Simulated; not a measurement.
Pulling on the Al1–Br4 bond in AlBrH2 (SMILES [AlH2][Br]) (multiplicity 1 held, fragments rigid). Energies count from the point at 2.267 Å.
Geometry at that point (charge 0, multiplicity 1):
```xyz
4

Al    -0.83541    -1.29867     0.20638
H     -0.32445    -2.32949     1.27377
H     -2.12574    -1.47941    -0.66847
Br     0.38030     0.59119    -0.09395
```

Restricted levels (R-, RO-) in cc, def2 and unpolarised 6-31G sets keep to the state of the molecule at rest. Active spaces are followed from a long bond inwards. Curves can end on different states.

Frozen-core correlation. Filled d and f shells under p-block atoms count as core.

The values were computed with an electronic-structure code. Values without a source in brackets are computed.

R-PBE/def2-TZVPP gives 448.5 kJ/mol for the energy at R = 7.255 Å.

Task: Where do these levels fall relative to PBE: R-r2SCAN/def2-TZVPP, R-B3LYP/def2-TZVPP, R-wB97X-V/def2-TZVPP, R-MP2/def2-TZVPP, R-CCSD(T)/def2-TZVPP, SC-NEVPT2 on CASSCF(6,4)/def2-TZVPP, FIC-MRCISD+Q on CASSCF(6,4)/def2-TZVPP.

Result (each level minus PBE at R = 7.255 Å): R-r2SCAN/def2-TZVPP 37.7; R-B3LYP/def2-TZVPP 33.5; R-wB97X-V/def2-TZVPP 168.7; R-MP2/def2-TZVPP 114.0; R-CCSD(T)/def2-TZVPP -477.0; SC-NEVPT2 on CASSCF(6,4)/def2-TZVPP -5.2; FIC-MRCISD+Q on CASSCF(6,4)/def2-TZVPP -6.1 kJ/mol. 4 of 7 lie above PBE; the widest gap is to R-CCSD(T)/def2-TZVPP. That value is a failure of the method, not the bond's true energy: on a closed-shell reference the CCSD(T) curve turns over as the bond breaks.

Doubts at one or more of the structures used: a restricted determinant that unrestricted orbitals would lower (R-PBE/def2-TZVPP, R-r2SCAN/def2-TZVPP, R-B3LYP/def2-TZVPP, R-wB97X-V/def2-TZVPP, R-MP2/def2-TZVPP, R-CCSD(T)/def2-TZVPP); other coupled-cluster roots lie near (R-CCSD(T)/def2-TZVPP); T1 above 0.05 (R-CCSD(T)/def2-TZVPP); active orbitals that take no part (SC-NEVPT2 on CASSCF(6,4)/def2-TZVPP, FIC-MRCISD+Q on CASSCF(6,4)/def2-TZVPP).
